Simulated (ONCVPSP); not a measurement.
Before and after: ONCV potential for neptunium (Np)

* Element: Np
* Generator: ONCVPSP 4.0.1
* Type: optimised norm-conserving Vanderbilt (ONCV)
* Functional: PBEsol
* Relativity: scalar-relativistic
* Frozen core: [Xe] 4f14 5d10
* Valence charge: 15
* Reference configuration: 5f4 6s2 6p6 6d1 7s1 (charge +1)
* Partial waves: 6s+7s: rc 2.00 bohr, ncon 3, nbas 8, qcut 5.7 1/bohr, 2 projectors; 6p: rc 2.10 bohr, ncon 5, nbas 10, qcut 4.2 1/bohr, 1 projector; 6d: rc 4.00 bohr, ncon 4, nbas 8, qcut 4.3 1/bohr, 3 projectors, debl 3.4 Ha; 5f: rc 1.70 bohr, ncon 5, nbas 9, qcut 8.8 1/bohr, local
* Local potential: the f channel
* Core correction: Teter function, fcfact 1.75, rcfact 1.65

All-electron outer shells of the reference configuration (PBEsol, scalar-relativistic, ld1.x):

```json
{"shell": "5d", "level (eV)": "-110.78", "outermost node (bohr)": "0.42", "outermost maximum (bohr)": "0.78"}
{"shell": "6s", "level (eV)": "-56.21", "outermost node (bohr)": "0.76", "outermost maximum (bohr)": "1.32"}
{"shell": "6p", "level (eV)": "-30.20", "outermost node (bohr)": "0.87", "outermost maximum (bohr)": "1.58"}
{"shell": "5f", "level (eV)": "-10.45", "outermost node (bohr)": "0.43", "outermost maximum (bohr)": "1.02"}
{"shell": "7s", "level (eV)": "-9.48", "outermost node (bohr)": "1.70", "outermost maximum (bohr)": "3.25"}
{"shell": "6d", "level (eV)": "-7.93", "outermost node (bohr)": "1.05", "outermost maximum (bohr)": "2.29"}
```

Change: p: ncon 3, nbas 8.

Cutoffs: the cutoffs (Ha) at which the residual kinetic energy of the hardest occupied pseudo-wave falls to 1 and 0.1 mHa per electron; they do not see the model core or the augmentation charge, which bear on the density cutoff. Errors are all-electron minus pseudo energies relative to the spin-unpolarised reference configuration.

How do hardness, ghosts and transferability respond?

The potential gets neither clearly harder nor softer (37 Ha and 91 Ha → 37 Ha and 91 Ha); both files keep a bound ghost (p, s); the errors of the 4 common tests hardly move; the range in which the p phases agree narrows (upper end at the end of the scan → 1.9).

| quantity | base | changed |
| --- | --- | --- |
| cutoff, loose | 37 Ha | 37 Ha |
| cutoff, tight | 91 Ha | 91 Ha |
| loose cutoff by channel | s 12 Ha, p 27 Ha, d 4.9 Ha, f 37 Ha | s 12 Ha, p 7.4 Ha, d 4.9 Ha, f 37 Ha |
| bound ghosts | s, p | s, p |
| GHOST(+) flags under 300 eV | d at 194.7 eV | d at 194.7 eV |
| error for 5f4 6s2 6p6 6d1 7s2, meV [ΔE -6.86 eV] | -3.5 | -3.5 |
| error for 5f4 6s2 6p6 6d1 7s0, meV [ΔE 12.24 eV] | -21 | -21 |
| error for 5f4 6s2 6p6 6d0 7s0, meV [ΔE 30.55 eV] | -19 | -20 |
| error for 5f4 6s2 6p6 6d0 7s2, meV [ΔE -1.44 eV] | -7.7 | -8.3 |
| s: phases at 2.03 bohr within 0.05 rad from the reference energy up to (Ha; the scan ends near 5) | to the end of the scan | to the end of the scan |
| p: phases at 2.13 bohr within 0.05 rad from the reference energy up to (Ha; the scan ends near 5) | to the end of the scan | 1.9 |
| d: phases at 4.07 bohr within 0.05 rad from the reference energy up to (Ha; the scan ends near 5) | -0.1 | -0.1 |
| f: phases at 1.73 bohr within 0.05 rad from the reference energy up to (Ha; the scan ends near 5) | 1.4 | 1.4 |
| rms error of d²Exc/dni dnj with the model core, mHa | 2.08 | 2.04 |

 A true bound ghost makes a file unfit for plane-wave use even where its test errors are small: the radial tests pick states by their node count and pass the ghost by.

The phases are scanned on a grid, which can step over a narrow ghost, so a range of agreement may be shorter than given.

Of two timed runs behind this, the shorter took 7.7 s of wall time and the longer 8 s, on one thread (processor not recorded).
